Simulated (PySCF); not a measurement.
Does the answer move with the share of exact exchange?

C2H8SSi.
SMILES: `C[SiH2]SC`

Torsions of this conformer, `[CH3:1][SiH2:2][S:3][CH3:4]`: C1–Si2–S3–C4 -179°.

PySCF, pcSseg-2 basis, density fitting, gas phase, PBE0-D3(BJ)/def2-SVP geometry. One functional is left out:

```tsv
functional	exact exchange (%)	HOMO energy (eV)	LUMO energy (eV)	dipole moment (D)
B97-D	0	-5.59	-0.73	0.890
BLYP	0	-5.46	-0.78	0.852
BP86	0	-5.70	-0.86	0.883
LDA	0	-5.69	-1.04	0.924
OPBE	0	-5.62	-0.72	0.894
PBE	0	-5.61	-0.87	0.872
B3LYP	20	-6.58	-0.30	0.938
B97-2	21	-6.57	-0.04	0.960
PBE0	25	-6.80	-0.05	0.970
BHandHLYP	50	-7.88	0.67	1.037
```

**Question.** Predict the row of mPW1PW91 (25 % exact exchange) by straight lines through the other rows, and check it.

**Answer.** 
```json
{"property": "HOMO energy (eV)", "line": "-6.76", "computed": "-6.83", "computed − line": "-0.07", "PBE0 (25 %), for comparison": "-6.80"}
{"property": "LUMO energy (eV)", "line": "-0.06", "computed": "-0.06", "computed − line": "0.00", "PBE0 (25 %), for comparison": "-0.05"}
{"property": "dipole moment (D)", "line": "0.963", "computed": "0.966", "computed − line": "+0.003", "PBE0 (25 %), for comparison": "0.970"}
```

**Question.** Which of these properties follows the share of exact exchange most closely, and which least?

**Answer.** Most closely the HOMO energy, least the dipole moment; the correlations over the tabulated rows are HOMO energy -0.996, LUMO energy 0.980, dipole moment 0.943. The HOMO energy moves by -0.459 eV for every 10 %. Functionals with the same share still differ in their other parts: at 0 % BLYP and BP86 differ by 0.24 eV in it.

Cost: 11 timed runs behind this (inputs of 12 atoms) took 25 to 55 s of wall time each (median 36 s), on one thread of Arm Neoverse N1 or Arm Neoverse V2. Of these: LDA/pcSseg-2 NMR shielding, 25 s; BLYP/pcSseg-2 NMR shielding, 33 s; BP86/pcSseg-2 NMR shielding, 35 s; OPBE/pcSseg-2 NMR shielding, 38 s; PBE0/pcSseg-2 NMR shielding, 52 s; mPW1PW91/pcSseg-2 NMR shielding, 55 s. Each time covers all that its run computed. The hosts were shared with other jobs.
